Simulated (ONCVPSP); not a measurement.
# Logarithmic derivatives: Pu, ONCV

| Property | Result |
| --- | --- |
| Element | Pu (Z = 94) |
| Generator | ONCVPSP 4.0.1 |
| Type | optimised norm-conserving Vanderbilt (ONCV) |
| Functional | LDA (Perdew-Wang 92) |
| Relativity | fully relativistic |
| Frozen core | [Xe] 4f14 5d10 |
| Valence charge | 16 |
| Reference configuration | 5f6 6s2 6p6 7s2 |
| Partial waves | 6s+7s: rc 2.45 bohr, ncon 4, nbas 7, qcut 5.9 1/bohr, 2 projectors; 6p: rc 1.95 bohr, ncon 3, nbas 8, qcut 4.6 1/bohr, 1 projector; d scattering state at 0.32 Ha: rc 2.20 bohr, ncon 4, nbas 8, qcut 4.9 1/bohr, 2 projectors, debl 3.6 Ha; 5f: rc 1.30 bohr, ncon 3, nbas 7, qcut 8.7 1/bohr, 2 projectors, debl 1.1 Ha |
| Local potential | polynomial inside 1.20 bohr (lpopt 5, dvloc0 0 Ha) |
| Core correction | none |

Open shells are filled in proportion to 2j + 1.

In the d channel the program set the typed energies aside and used 0.050, 3.650 Ha (j = l + 1/2; the other j can differ).

The phase is arctan(r·R′/R) of the radial function R(r), unwrapped; energies in Ha, scanned from -3 to 5 Ha. A pole is an energy at which the radial function vanishes at the test radius. The pseudo phase is shifted by a multiple of π to meet the all-electron one at the reference energy, and phase errors are pseudo minus all-electron; the curves can meet again beyond the range given. Levels narrower than the energy grid can be missing from the lists of poles.

```
channel  radius (bohr)  reference energy (Ha)  poles, all-electron  poles, pseudo  unbroken range about the reference energy with phases within 0.05 rad  phase error 1 Ha above the reference energy (rad)
      s           2.48                  -0.15          -1.67, 2.74    -1.67, 2.70                                                              below 4.2                                             -0.001
   p3/2           1.98                  -0.74                 0.76           0.73                                                            -2.9 to 2.2                                             -0.002
   p1/2           1.98                  -1.11                -0.15   -1.71, -0.11                                                            -1.5 to 2.6                                             +0.007
   d5/2           2.23                   0.05                 1.77     1.75, 4.44                                                              below 4.1                                             -0.002
   d3/2           2.23                   0.05                 1.60     1.59, 4.86                                                              below 4.1                                             -0.001
   f7/2           1.32                  -0.06                 2.27           2.27                                                        the whole range                                             -0.000
   f5/2           1.32                  -0.10                 2.14           2.14                                                        the whole range                                             -0.000
```

Note: ghosts flagged at negative energy: s at -177.6 eV, p3/2 at -84.1 eV, p1/2 at -46.7 eV; GHOST(+) flagged for d5/2 at 120.6 eV, d3/2 at 130.1 eV. A true bound ghost makes a file unfit for plane-wave use.

Phases in the p1/2 channel:

```tsv
E (Ha)	all-electron	pseudo
-2.98	1.151	4.277
-2.54	1.011	4.118
-2.10	0.664	3.678
-1.66	-0.328	0.497
-1.22	-1.133	-1.131
-0.78	-1.405	-1.402
-0.34	-1.532	-1.526
0.10	-1.614	-1.606
0.54	-1.680	-1.671
0.98	-1.748	-1.736
1.42	-1.831	-1.818
1.86	-1.958	-1.946
2.30	-2.204	-2.207
2.74	-2.807	-2.917
3.18	-3.732	-3.893
3.62	-4.194	-4.290
4.06	-4.387	-4.452
4.50	-4.488	-4.539
4.94	-4.550	-4.595
```

The phases are scanned on a grid, which can step over a narrow ghost, so a range of agreement may be shorter than given.

The ONCVPSP run behind this took 7.8 s (wall time) on one thread (processor not recorded).
